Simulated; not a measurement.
Reactions of FH₈NSi₃, SMILES `N[SiH2][SiH](F)[SiH3]`.

Gas-phase electronic energies from the program, PBE0-D4/def2-TZVP geometries. CBS: MP2 limit from def2 TZ/QZ plus the TZ coupled-cluster correction, frozen cores. This one scheme is used for every species, atoms too. No spin–orbit coupling; open shells (•) take unrestricted orbitals. Spin–orbit coupling would lower the free atoms: a little for F, Si. For Ge, Se outer-core shells are correlated without core-valence functions, so the limit isn't a true one: a few kJ/mol of doubt a bond, and 10 to 20 or more in all where bonds break to atoms. Scalar relativity is left out up to krypton. One conformer a species, not always the lowest.

```
                                                                          reaction  MP2/CBS(def2) (kcal/mol)
          `N[SiH2][SiH](F)[SiH3]` + `CCB(O)S` → `CCB(S)O[SiH3]` + `N[SiH2][SiH2]F`                     -23.0
                         `N[SiH2][SiH](F)[SiH3]` + CH₄ → `C[SiH](F)[SiH2]N` + SiH₄                      -1.8
     `N[SiH2][SiH](F)[SiH3]` + `[SH][GeH3]` → `N[SiH2][S][GeH3]` + `F[SiH2][SiH3]`                     -22.9
`N[SiH2][SiH](F)[SiH3]` + `N[Si](O)(O)O` → `N[SiH2]O[Si](N)(O)O` + `F[SiH2][SiH3]`                     -34.7
                        `N[SiH2][SiH](F)[SiH3]` + H₂ → `N[SiH2][SiH2][SiH3]` + H–F                      21.6
                     `N[SiH2][SiH](F)[SiH3]` + H–F → `F[SiH](F)[SiH3]` + `N[SiH3]`                     -37.6
            `N[SiH2][SiH](F)[SiH3]` + `C=NCF` → `F[SiH2][SiH3]` + `C=NC(F)[SiH2]N`                      -1.1
         `N[SiH2][SiH](F)[SiH3]` + `ClB[SeH]` → `[SiH3][Se]BCl` + `N[SiH2][SiH2]F`                     -17.2
           `N[SiH2][SiH](F)[SiH3]` + silanol → `F[SiH]([SiH3])O[SiH3]` + `N[SiH3]`                     -33.8
                                  `N[SiH2][SiH](F)[SiH3]` → F• + 8 H• + N• + 3 Si•                     996.6
```

**Question.** Give the CCSD(T)/CBS values in the same order. (Estimate.)

**Answer.** The calculation gave: -21.0, -0.6, -20.2, -33.2, 20.8, -36.4, 0.4, -14.4, -32.3, 995.4 kcal/mol.

Largest T1 diagnostic: 0.013, for `F[SiH](F)[SiH3]`.

Wall-clock times of runs on species here (2 to 15 atoms): PBE0-D4/def2-TZVP relaxation (23 runs), 0.15 s to 3.9 min each on 2 to 4 threads, plus one NVIDIA H100 GPU for 3 of the runs; PBE0-D4/def2-TZVP vibrational analysis (17 runs), 0.15 s to 6.4 min each on 2 to 4 threads. They ran on various AMD EPYC and Arm Neoverse processors (where recorded). Some hosts and some GPUs were shared, and the program was a development build.
